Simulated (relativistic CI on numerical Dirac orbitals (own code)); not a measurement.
Calculated levels, Og⁶¹⁺

Calculated at this level of theory: Dirac-Coulomb-Breit CI, separate exchange-only KLI orbitals for each configuration, QED by a radiative potential, unscaled Slater integrals (own radial code, finite nucleus).

Configuration list (outside the closed core [Ar] 3d10): 4s²4p⁶4d¹⁰4f¹¹, 4s²4p⁶4d⁹4f¹², 4s²4p⁶4d⁸4f¹³, 4s²4p⁶4d¹⁰4f¹⁰5s, 4s²4p⁶4d¹⁰4f⁹5s², 4s²4p⁵4d¹⁰4f¹², 4s²4p⁶4d¹⁰4f¹⁰5p, 4s²4p⁶4d⁹4f¹⁰5s², 4s²4p⁴4d¹⁰4f¹³, 4s4p⁶4d¹⁰4f¹², 4s²4p⁵4d⁹4f¹³, 4p⁶4d¹⁰4f¹³, 4s4p⁶4d⁹4f¹³, 4s4p⁵4d¹⁰4f¹³, 4s4p⁶4d¹⁰4f¹¹5s, 4p⁶4d¹⁰4f¹²5s. Levels of other configurations are missing.

The lowest level is 4s²4p⁶4d¹⁰4f¹¹ ⁴I°15/2, with 72 % of that term; Hund's rules for 4s²4p⁶4d¹⁰4f¹¹ give ⁴I° with J = 15/2, in agreement.

| No. | Configuration | Term | J | E (eV) | % | Next component (%) | jj configuration (%) |
| --- | --- | --- | --- | --- | --- | --- | --- |
| 1 | 4s²4p⁶4d¹⁰4f¹¹ | ⁴I° | 15/2 | 0.000 | 72 | 26 ²K° | 4f7/2^5 (99) |
| 2 | 4s²4p⁶4d¹⁰4f¹¹ | ²G° | 9/2 | 6.438 | 47 | 33 ⁴F° | 4f7/2^5 (100) |
| 3 | 4s²4p⁶4d¹⁰4f¹¹ | ²H° | 11/2 | 9.432 | 50 | 39 ⁴G° | 4f7/2^5 (99) |
| 4 | 4s²4p⁶4d¹⁰4f¹¹ | ²P° | 3/2 | 10.808 | 39 | 38 ²D° | 4f7/2^5 (100) |
| 5 | 4s²4p⁶4d¹⁰4f¹¹ | ²D° | 5/2 | 19.539 | 59 | 17 ⁴D° | 4f7/2^5 (98) |
| 6 | 4s²4p⁶4d¹⁰4f¹¹ | ²F° | 7/2 | 24.463 | 52 | 19 ⁴D° | 4f7/2^5 (98) |
| 7 | 4s²4p⁶4d¹⁰4f¹¹ | ⁴I° | 13/2 | 50.119 | 90 | 9 ²K° | 4f5/2^5 4f7/2^6 (99) |
| 8 | 4s²4p⁶4d¹⁰4f¹¹ | ²H° | 9/2 | 56.406 | 40 | 37 ⁴F° | 4f5/2^5 4f7/2^6 (100) |
| 9 | 4s²4p⁶4d¹⁰4f¹¹ | ²H° | 11/2 | 58.002 | 41 | 36 ⁴G° | 4f5/2^5 4f7/2^6 (99) |
| 10 | 4s²4p⁶4d¹⁰4f¹¹ | ⁴F° | 7/2 | 58.701 | 61 | 33 ²G° | 4f5/2^5 4f7/2^6 (100) |
| 11 | 4s²4p⁶4d¹⁰4f¹¹ | ²K° | 15/2 | 59.201 | 49 | 26 ⁴I° | 4f5/2^5 4f7/2^6 (98) |
| 12 | 4s²4p⁶4d¹⁰4f¹¹ | ⁴S° | 3/2 | 59.913 | 48 | 25 ²D° | 4f5/2^5 4f7/2^6 (100) |
| 13 | 4s²4p⁶4d¹⁰4f¹¹ | ⁴G° | 9/2 | 62.980 | 68 | 15 ⁴F° | 4f5/2^5 4f7/2^6 (99) |
| 14 | 4s²4p⁶4d¹⁰4f¹¹ | ²D° | 5/2 | 63.731 | 55 | 30 ⁴F° | 4f5/2^5 4f7/2^6 (99) |
| 15 | 4s²4p⁶4d¹⁰4f¹¹ | ²P° | 1/2 | 65.916 | 76 | 24 ⁴D° | 4f5/2^5 4f7/2^6 (100) |
| 16 | 4s²4p⁶4d¹⁰4f¹¹ | ²I° | 13/2 | 66.584 | 72 | 27 ²K° | 4f5/2^5 4f7/2^6 (99) |
| 17 | 4s²4p⁶4d¹⁰4f¹¹ | ²I° | 11/2 | 67.553 | 46 | 39 ²H° | 4f5/2^5 4f7/2^6 (99) |
| 18 | 4s²4p⁶4d¹⁰4f¹¹ | ²L° | 17/2 | 68.552 | 100 |  | 4f5/2^5 4f7/2^6 (100) |
| 19 | 4s²4p⁶4d¹⁰4f¹¹ | ⁴D° | 3/2 | 69.505 | 44 | 40 ²D° | 4f5/2^5 4f7/2^6 (99) |
| 20 | 4s²4p⁶4d¹⁰4f¹¹ | ²F° | 5/2 | 70.523 | 38 | 30 ⁴G° | 4f5/2^5 4f7/2^6 (99) |
| 21 | 4s²4p⁶4d¹⁰4f¹¹ | ⁴D° | 7/2 | 70.595 | 64 | 13 ⁴G° | 4f5/2^5 4f7/2^6 (98) |
| 22 | 4s²4p⁶4d¹⁰4f¹¹ | ²H° | 9/2 | 76.643 | 55 | 40 ²G° | 4f5/2^5 4f7/2^6 (98) |
| 23 | 4s²4p⁶4d¹⁰4f¹¹ | ²G° | 7/2 | 83.377 | 75 | 19 ²F° | 4f5/2^5 4f7/2^6 (97) |
| 24 | 4s²4p⁶4d¹⁰4f¹¹ | ²F° | 5/2 | 97.026 | 91 | 5 ²D° | 4f5/2^5 4f7/2^6 (98) |
| 25 | 4s²4p⁶4d¹⁰4f¹¹ | ⁴I° | 11/2 | 103.604 | 73 | 23 ²H° | 4f5/2^4 4f7/2^7 (99) |
| 26 | 4s²4p⁶4d¹⁰4f¹¹ | ⁴I° | 9/2 | 108.023 | 41 | 33 ²G° | 4f5/2^4 4f7/2^7 (99) |
| 27 | 4s²4p⁶4d¹⁰4f¹¹ | ⁴F° | 5/2 | 113.181 | 52 | 33 ²D° | 4f5/2^4 4f7/2^7 (100) |
| 28 | 4s²4p⁶4d¹⁰4f¹¹ | ⁴F° | 3/2 | 113.583 | 33 | 31 ²P° | 4f5/2^4 4f7/2^7 (99) |
| 29 | 4s²4p⁶4d¹⁰4f¹¹ | ²G° | 7/2 | 113.673 | 51 | 33 ⁴G° | 4f5/2^4 4f7/2^7 (99) |
| 30 | 4s²4p⁶4d¹⁰4f¹¹ | ²K° | 13/2 | 113.888 | 64 | 27 ²I° | 4f5/2^4 4f7/2^7 (99) |

Energies count from the lowest computed level; ° marks odd parity. Filled j subshells are mostly left out of the jj labels.

The mean weight of the leading LS term, summed over parents, in these 30 levels is 58 %, and that of the leading jj configuration (from the same eigenvectors) 99 %, so jj coupling describes them better and the LS labels are nominal.

At this charge energies of transitions that change n are usually good to better than 1 %, and those within a shell (Δn = 0) to a few per cent.

LS names give the leading component of a level, which can be under half, so a name can repeat, a term be missing and a line seem to break the LS rules.

Cost: the calculation behind this took 2 s on one thread (processor not recorded).
